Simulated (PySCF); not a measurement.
Theory: PySCF, delta-SCF UKS SCAN, pcX-2 on the ionised atom, pcseg-1 elsewhere, spin-free X2C. Geometries: PBE0-D3(BJ)/def2-SVP; isolated species, one conformer each. Values against the vacuum level.

Question: Rank by computed C 1s binding energy, lowest first.
A. Carbon in `[BH3-][NH+](C)C`
B. C1 in `[CH2:1]=[C:2]([Br:3])[CH:4]=[O:5]`
C. C3 in `[CH3:1][CH2:2][CH2:3][F:4]`
D. C2 in `[H]/[N:5]=[CH:4]\[C:2](=[CH2:1])[Cl:3]`
E. C1 in `[CH3:1][C@@H:2]([Cl:3])[C:4]#[N:5]`
F. Carbon in `[NH3+][BH-](C)C`

Answer: F (289.04 eV), B (291.08 eV), E (291.92 eV), A (292.32 eV), D (292.72 eV), C (293.04 eV).

From the lowest up, the atoms are bonded to: 3 H and B (289.04); C (double bond) and 2 H (291.08); C and 3 H (291.92); N and 3 H (292.32); Cl, C (double bond) and C (292.72); F, C and 2 H (293.04).

Question: Order these sites by rising N 1s binding energy.
A. Nitrogen in `[NH3+][BH-](C)C`
B. Nitrogen in `[BH3-][NH+](C)C`
C. Nitrogen in `[NH]([GeH3])[SiH3]`
D. Nitrogen in `ClC(/C=N\[H])=C`

Answer: C (404.09 eV), D (404.68 eV), B (407.24 eV), A (407.82 eV).

From the lowest up, the atoms are bonded to: H, Ge and Si (404.09); C (double bond) and H (404.68); 2 C, H and B (407.24); 3 H and B (407.82).

1 of these hole states is spin-contaminated (⟨S²⟩ 0.88, against 0.75; counted from 0.85) and less certain.

Cost: 7 timed runs behind this (inputs of 8 to 14 atoms) needed 13 to 33 s of wall time each (median 22 s), on one thread (processor not recorded).
